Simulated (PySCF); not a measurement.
## CH10Ga2OP2

The system: CH10Ga2OP2, a small molecule; neutral, singlet. The structure, one conformer, was relaxed in the gas phase by PBE0-D3(BJ)/def2-SVP. No frequency run checks that it is a minimum.

SMILES: C[O][GaH-]1[PH2+][GaH2-][PH2+]1

```xyz
16

P    -1.410    0.713    0.988
Ga    0.381    2.347    0.703
P     0.934    1.010   -1.265
Ga   -0.978   -0.530   -1.092
O    -0.394   -2.191   -0.702
C     0.557   -2.457    0.271
H    -2.718    1.236    1.128
H    -1.325   -0.067    2.167
H     1.474    2.159    1.808
H    -0.243    3.703    0.232
H     1.056    1.711   -2.489
H     2.196    0.368   -1.216
H    -2.065   -0.358   -2.195
H     0.291   -2.051    1.270
H     0.670   -3.549    0.393
H     1.562   -2.055    0.020
```
Atom numbers follow the order of the file, from 1.

Shieldings: GIAO PBE0/pcSseg-1. Shifts are against computed references at the same level: C TMS (σ 184.4 ppm), H TMS (σ 31.27 ppm). Core levels by delta-SCF with SCAN, pcX-2 on the ionised atom and pcseg-1 elsewhere, spin-free X2C (2p3/2 is the spin-free 2p value less a third of a first-order spin-orbit splitting); from the vacuum level, for chosen atoms.

Problem. Give the shieldings and core levels atom by atom.

Solution. 
| atoms | bonded to | σ (ppm) | δ (ppm) | core level (eV) |
| --- | --- | --- | --- | --- |
| P1 | 2 Ga + 2 H | 519.5 | - | 2p3/2 136.48 |
| Ga2 | 2 P + 2 H | 1570.3 | - | - |
| P3 | 2 Ga + 2 H | 519.4 | - | 2p3/2 136.47 |
| Ga4 | 1 O + 2 P + 1 H | 1481.8 | - | - |
| O5 | 1 C + 1 Ga | 302.1 | - | 1s 536.61 |
| C6 | 1 O + 3 H | 129.0 | 55.4 | 1s 291.78 |
| H7 | 1 P | 28.15 | 3.12 | - |
| H8 | 1 P | 27.58 | 3.69 | - |
| H9 | 1 Ga | 26.68 | 4.59 | - |
| H10 | 1 Ga | 26.70 | 4.57 | - |
| H11 | 1 P | 28.14 | 3.13 | - |
| H12 | 1 P | 27.63 | 3.64 | - |
| H13 | 1 Ga | 26.34 | 4.93 | - |
| H14 H15 H16 | 1 C | 27.57 | 3.69 | - |

Values are those of this one static structure, with the three H of a rotating XH3 group averaged; atoms that internal rotation interchanges would show their mean in an NMR spectrum.

Problem. By CAM-B3LYP/def2-SVPD (TDDFT singlets, Tamm-Dancoff triplets, ionisation by delta-SCF), where does absorption start, and what does vertical ionisation take?

Solution. The first singlet with intensity lies at 6.20 eV (f 0.006); what lies below it is dark. The lowest singlet lies at 5.23 eV (f 0.000), the strongest of the first 6 at 6.35 eV (f 0.061), the lowest triplet at 4.95 eV; vertical ionisation takes 9.15 eV.

Shieldings and excitations lack spin-orbit coupling, which matters at and next to atoms heavier than Zn.

Timing: 3 timed runs behind this (inputs of 16 atoms) took 67 s to 9.3 min of wall time each, on one thread of Arm Neoverse V1. Among them: PBE0/pcSseg-1 NMR shielding, 68 s; TDDFT CAM-B3LYP/def2-SVPD, 9.3 min. Each time covers all that its run computed. The hosts were shared with other jobs.
